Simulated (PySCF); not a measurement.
Constitutional and geometric isomers with formula C2H5NSi. Gas-phase values, no solvent. One relaxed conformer stands for each flexible species; it need not be the lowest. Strings in code marks are SMILES.

The vertical ionisation energy (Delta-SCF) from two functionals at the same geometries (B3LYP-D3(BJ)/def2-TZVP), both in PySCF: PBE-D3(BJ)/def2-TZVP and M06-2X/def2-TZVP. Delta-SCF ions had no search for a lower state. 

```json
[
 {"species": "`C#CN[SiH3]`", "PBE-D3(BJ)/def2-TZVP (eV)": "8.55"},
 {"species": "`C=NC=[SiH2]` (C–N–C–Si torsion 180°)", "PBE-D3(BJ)/def2-TZVP (eV)": "8.22"},
 {"species": "`C[SiH]=C=N`", "PBE-D3(BJ)/def2-TZVP (eV)": "7.66"},
 {"species": "`N(=[SiH2])C=C` (C–C–N–Si torsion 55°)", "PBE-D3(BJ)/def2-TZVP (eV)": "8.08"},
 {"species": "`NC#C[SiH3]`", "PBE-D3(BJ)/def2-TZVP (eV)": "8.58"},
 {"species": "`C1[SiH]=CN1`", "PBE-D3(BJ)/def2-TZVP (eV)": "7.50"},
 {"species": "`C#C[SiH2]N`", "PBE-D3(BJ)/def2-TZVP (eV)": "9.49"},
 {"species": "`[SiH2]=C=NC`", "PBE-D3(BJ)/def2-TZVP (eV)": "7.50"},
 {"species": "`C=N[SiH]=C` (C–N–Si–C torsion 47°)", "PBE-D3(BJ)/def2-TZVP (eV)": "8.15"}
]
```

What does M06-2X/def2-TZVP give for each?


- `C#CN[SiH3]`: 8.90
- `C=NC=[SiH2]` (C–N–C–Si torsion 180°): 8.10
- `C[SiH]=C=N`: 7.62
- `N(=[SiH2])C=C` (C–C–N–Si torsion 55°): 8.10
- `NC#C[SiH3]`: 8.97
- `C1[SiH]=CN1`: 7.39
- `C#C[SiH2]N`: 10.16
- `[SiH2]=C=NC`: 7.43
- `C=N[SiH]=C` (C–N–Si–C torsion 47°): 8.21
Over these rows, drawn at random from the members with no instability flagged (it was tested for open shells, ions and some series alone), PBE minus M06-2X: mean -0.13 eV, from -0.67 eV to +0.12 eV.
